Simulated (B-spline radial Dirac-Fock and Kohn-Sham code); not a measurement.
How the binding energies of Cf³⁵⁺ add up

System: the Cf³⁵⁺ ion, configuration 1s2 2s2 2p6 3s2 3p6 3d10 4s2 4p6 4d10 4f14 5s2 5p1; nuclear rms radius 5.8435 fm (A = 251).

These are calculated numbers from a radial B-spline solver; the model is ΔSCF Dirac-Fock with Breit, self-energy and vacuum polarisation, finite nucleus, configuration average. No correlation. Energies are counted from the vacuum level.

All terms are in eV, carry their sign (relaxation lowers the binding energy) and add up to the binding energy; ⟨r⟩ is the mean radius of the orbital in the initial state.

```
  subshell  −ε (Koopmans)  relaxation    Breit      QED  binding energy  ⟨r⟩ (bohr)
    K (1s)       137120.1      -92.15  -599.62  -321.70        136106.6       0.012
   L1 (2s)        27355.3      -48.53   -77.36   -55.60         27173.8       0.051
L2 (2p1/2)        26454.0      -54.69  -128.01    -6.21         26265.1       0.041
L3 (2p3/2)        21178.7      -47.44   -64.84    -7.70         21058.7       0.052
   M1 (3s)         7943.7      -21.81   -16.25   -13.10          7892.5       0.133
M2 (3p1/2)         7532.6      -23.48   -26.97    -1.88          7480.3       0.125
M3 (3p3/2)         6281.2      -19.76   -12.99    -2.15          6246.3       0.144
M4 (3d3/2)         5647.2      -23.36   -11.98     0.83          5612.7       0.124
M5 (3d5/2)         5404.3      -22.16    -8.14     0.25          5374.3       0.130
   N1 (4s)         2912.6       -5.17    -4.40    -3.64               ?       0.286
N2 (4p1/2)         2720.9       -5.44    -7.14    -0.46          2707.9       0.284
N3 (4p3/2)         2373.3       -4.02    -3.20    -0.56          2365.5       0.318
N4 (4d3/2)         2073.2       -4.45    -2.64     0.24          2066.3       0.311
N5 (4d5/2)         2009.5       -4.04    -1.66     0.09          2003.9       0.321
N6 (4f5/2)         1617.7       -4.97    -0.77     0.24          1612.2       0.301
N7 (4f7/2)         1600.1       -4.73    -0.31     0.17          1595.3       0.306
   O1 (5s)         1381.1       -0.56    -1.49    -1.18          1377.8       0.546
 O2,3 (5p)         1229.7       -0.42    -1.48    -0.17          1227.7       0.607
```

Question: Which binding energy belongs in the row of N1 (4s)?

Answer: 2899.4 eV, the sum of the terms in that row (to rounding).

For the deepest level, K (1s), the Breit terms make up -0.441 % of the binding energy, QED -0.236 % and orbital relaxation -0.068 %.

Spin-orbit splittings: 2p 5206.4 eV, 3p 1234.0 eV, 3d 238.4 eV, 4p 342.3 eV, 4d 62.41 eV, 4f 16.93 eV.

Going to the tabulated ground configuration of the next ion removes an electron from O2,3 (5p), computed at 1227.7 eV. NIST lists 1300 ± 60 eV as the ionisation energy of this species (theoretical), +72.33 eV from the computed value. Where a p, d or f shell is open in either ion the computed value averages over both j values and all terms, while the table refers to the lowest levels; that difference holds spin-orbit splitting (largest in heavy or highly charged ions), term energies where several electrons share open shells, and correlation, and it can reach 10 % or more.
